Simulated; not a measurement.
Trial structure: H6O3Si2 (intended: SMILES O[SiH](O)O[SiH3]), torsions set: O1-Si2-O4-Si5 = 120 deg, H6-O1-Si2-O3 = 180 deg, O1-Si2-O3-H8 = 0 deg.

```xyz
11

O      1.6223    -0.0315     1.5962
Si     0.3201    -0.5857     0.6253
O     -0.4599    -1.8940     1.4198
O     -0.7944     0.7060     0.3901
Si    -0.8771     0.9702    -1.3086
H      2.0194     0.7141     1.0795
H      0.8620    -1.0473    -0.6642
H      0.0445    -2.0112     2.2639
H     -1.8259     2.0604    -1.5782
H      0.4426     1.3611    -1.8303
H     -1.3537    -0.2423    -1.9936
```
Charge 0, spin multiplicity 1.

Calculation: PBE0/def2-TZVP, restricted as run.

After 48 energy evaluations the energy has fallen by 77.4 kJ/mol and the intended bonds are there. The end point (C1): minimum. The set torsions now read -174, -152, 37°.

Final geometry:
```xyz
11

O      1.7779    -0.2272     1.6366
Si     0.6439    -0.7900     0.6025
O     -0.5471    -1.4725     1.4779
O      0.1365     0.4662    -0.3036
Si    -0.9295     0.9768    -1.4371
H      2.2988     0.5246     1.3520
H      1.1483    -1.8475    -0.2901
H     -0.7866    -1.0572     2.3080
H     -2.2579     1.2178    -0.8184
H     -0.4156     2.2443    -2.0120
H     -1.0688    -0.0356    -2.5159
```

Bonds are judged by distance (1.2 times the sum of covalent radii, 1.32 for bridging hydrogen, 1.5 where pieces are held stiffly; atoms across a flat four-ring of two O, N, S or halogen bridges, and doubly bridged s-block atoms, are not joined).
